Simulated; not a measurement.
Neutral einsteinium, configuration [Rn] 5f11 7s2 (the NIST ground configuration).

Calculated with a radial shooting solver on a logarithmic mesh with Libxc functionals: scalar-relativistic Kohn-Sham, LDA (Slater exchange, Perdew-Wang correlation), spin-polarised, spherical densities, point nucleus; open shells are filled with parallel spins first (spin-orbit coupling, left out, can overturn this in heavy ions); hard spherical wall at 8 bohr.

Energy parts (eV):
part                       energy
total                  -920144.00
kinetic                1123743.17
electron-nucleus      -2368524.74
Hartree                 338907.77
exchange-correlation    -14270.20

Orbitals (lengths in bohr, moments of r in powers of bohr; r(90%) holds 90 % of the orbital's charge):
| orbital | occ. | eigenvalue (eV) | r(90%) |
|---|---|---|---|
| 1s down | 1 | -139273.8 | 0.0227 |
| 1s up | 1 | -139273.8 | 0.0227 |
| 2s up | 1 | -26800.45 | 0.0801 |
| 2s down | 1 | -26800.43 | 0.0801 |
| 2p up | 3 | -21595.84 | 0.0799 |
| 2p down | 3 | -21595.81 | 0.0799 |
| 3s up | 1 | -6920.075 | 0.194 |
| 3s down | 1 | -6919.684 | 0.194 |
| 3p up | 3 | -5501.660 | 0.207 |
| 3p down | 3 | -5501.249 | 0.207 |
| 3d up | 5 | -4417.946 | 0.195 |
| 3d down | 5 | -4417.610 | 0.195 |
| 4s up | 1 | -1834.316 | 0.406 |
| 4s down | 1 | -1834.026 | 0.406 |
| 4p up | 3 | -1373.037 | 0.446 |
| 4p down | 3 | -1372.768 | 0.446 |
| 4d up | 5 | -960.6592 | 0.472 |
| 4d down | 5 | -960.3622 | 0.472 |
| 4f up | 7 | -540.6453 | 0.476 |
| 4f down | 7 | -540.2338 | 0.476 |
| 5s up | 1 | -419.9547 | 0.813 |
| 5s down | 1 | -418.7403 | 0.812 |
| 5p up | 3 | -272.2781 | 0.930 |
| 5p down | 3 | -270.7831 | 0.930 |
| 5d up | 5 | -131.7795 | 1.10 |
| 5d down | 5 | -130.0857 | 1.10 |
| 6s up | 1 | -58.6494 | 1.81 |
| 6s down | 1 | -57.1830 | 1.82 |
| 6p up | 3 | -24.7592 | 2.38 |
| 6p down | 3 | -23.7326 | 2.40 |
| 5f up | 7 | -4.9407 | 1.87 |
| 7s up | 1 | -3.8409 | 5.23 |
| 7s down | 1 | -3.7015 | 5.27 |
| 5f down | 4 | -3.3737 | 1.93 |
| 6d up | 0 | -0.3455 | 5.05 |
| 6d down | 0 | -0.0943 | 5.17 |
| 7p up | 0 | 0.3651 | 6.10 |
| 7p down | 0 | 0.4364 | 6.12 |
| 6f up | 0 | 6.7901 | 6.56 |
| 6f down | 0 | 6.8185 | 6.57 |

The highest occupied level is 5f down at -3.374 eV. The pressure on the wall is 0.418 GPa. The density falls to 0.001 e/bohr^3 at r = 5.01 bohr. Summed over all electrons, <r^2> = 84.13 bohr^2, which gives a Langevin (diamagnetic) susceptibility term of -66.6 x 10^-6 cm^3/mol. Spin moment in Bohr magnetons: 3.

The calculation behind this took 0.51 s (wall time) on one thread (processor not recorded).
